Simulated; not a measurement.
A set of 12 reactions (ligand exchange), with CCSD(T)/CBS values in kJ/mol:

```tsv
reaction	ΔE
`C[SiH](F)[SiH2]S` + H₂Se → `C[SiH](F)[SeH]` + `[SiH3]S`	-79.5
`NB(N)Br` + H₂S → `NB(S)Br` + NH₃	29.9
`C#C[SiH2][AlH][SiH3]` + `CO[Si](O)(O)O` → `CO[Si](O)(O)O[SiH3]` + `C#C[SiH2][AlH2]`	-86.9
`C[O][GeH2][Cl]` + `N=CS` → `S/C=[N]/[GeH2][Cl]` + CH₃OH	13.5
`[OH][Sn]([OH])([OH])[Cl]` + HBr → `[OH][Sn]([OH])([OH])[Br]` + HCl	-16.0
`BB(C)O` + `F[SiH2]N[SiH3]` → `BN([SiH3])[SiH2]F` + `CBO`	-151.4
`[OH][GaH2]` + `N#CO` → `N#C[O][GaH2]` + H₂O	-36.7
`B[SiH](O)OC` + H₂S → `CO[SiH](O)S` + BH₃	-91.9
`F/C=[CH]/[GeH3]` + `O[SiH2]S` → `O[SiH2][S][GeH3]` + `C=CF`	-53.9
`[F][Sn]([F])([Cl])[I]` + H–F → `[F][Sn]([F])([F])[Cl]` + HI	75.7
`[BH2][SnH]([Cl])[O]C` + `O[SiH3]` → `C[O][SnH]([Cl])[O][SiH3]` + BH₃	-50.1
`B[SiH](O)OC` + `O[SiH2]O` → `CO[SiH](O)O[SiH2]O` + BH₃	-167.6
```

Gas-phase electronic energies from the program, PBE0-D4/def2-TZVP geometries. CCSD(T)/CBS adds triple-zeta CCSD(T) − MP2 to the extrapolated MP2 energy (def2 sets, frozen cores). This one scheme is used for every species. Double bonds are as drawn, so ΔE can hold a change between cis and trans. DFT in def2-TZVPP. def2 core potentials past Kr. For Br, Ga, Ge, I, Se, Sn outer-core shells are correlated without core-valence functions, which leaves a few kJ/mol of doubt a bond. Scalar relativity is left out up to krypton. Each species was taken in one conformer, which may not be the lowest.

Q: Give the mean, mean absolute and largest difference (level minus CCSD(T)/CBS, kJ/mol) for: PBE-D4, r2SCAN-D4, PBE0-D4, ωB97M-V, r2SCAN, MP2/def2-TZVPP, SCS-MP2/def2-TZVPP, CCSD/def2-TZVPP, CCSD(T)/def2-TZVPP, HF/def2-QZVPP, MP2/def2-QZVPP, HF/CBS(def2), MP2/CBS(def2), CCSD/CBS(def2). (Estimate.)

A: Computed: 
| level | mean | mean absolute | largest |
| --- | --- | --- | --- |
| PBE-D4 | 9.0 | 11.6 | 43.7 |
| r2SCAN-D4 | 2.9 | 5.2 | 25.5 |
| PBE0-D4 | 6.0 | 7.2 | 29.9 |
| ωB97M-V | 0.2 | 3.3 | -11.1 |
| r2SCAN | 3.3 | 5.6 | 25.5 |
| MP2/def2-TZVPP | -2.8 | 3.2 | -7.9 |
| SCS-MP2/def2-TZVPP | -3.6 | 4.8 | -18.5 |
| CCSD/def2-TZVPP | 0.0 | 4.4 | -13.0 |
| CCSD(T)/def2-TZVPP | 0.4 | 2.8 | -12.2 |
| HF/def2-QZVPP | -8.5 | 14.2 | -70.6 |
| MP2/def2-QZVPP | -3.4 | 4.4 | -9.5 |
| HF/CBS(def2) | -8.6 | 14.3 | -71.0 |
| MP2/CBS(def2) | -3.3 | 5.3 | 12.3 |
| CCSD/CBS(def2) | -0.5 | 2.3 | -12.4 |

The largest T1 diagnostic in the set is 0.015, for `N#C[O][GaH2]` (customary mark 0.02).

CCSD(T)/CBS is a level of theory with its own doubt, and the functionals carry their triple-zeta basis error, so these figures describe this set and don't rank the functionals.

Wall-clock times of runs on species here (2 to 15 atoms): PBE-D4/def2-TZVPP single point (44 runs), 0.2 to 8.5 s each on 2 to 4 threads, plus one NVIDIA H100 GPU for 3 of the runs; B97M-V/def2-TZVPP single point (32 runs), 0.45 to 23 s each on 2 to 4 threads; MP2/def2-QZVPP single point (28 runs), 4 to 64 s each on 2 to 4 threads, plus one NVIDIA H100 GPU for 4 of the runs; PBE0-D4/def2-TZVP vibrational analysis (32 runs), 0.8 s to 6.4 min each on 2 to 4 threads, plus one NVIDIA H100 GPU for 2 of the runs. They ran on various AMD EPYC, Arm Neoverse and Intel Xeon processors (where recorded). Some hosts and some GPUs were shared, and the program was a development build.
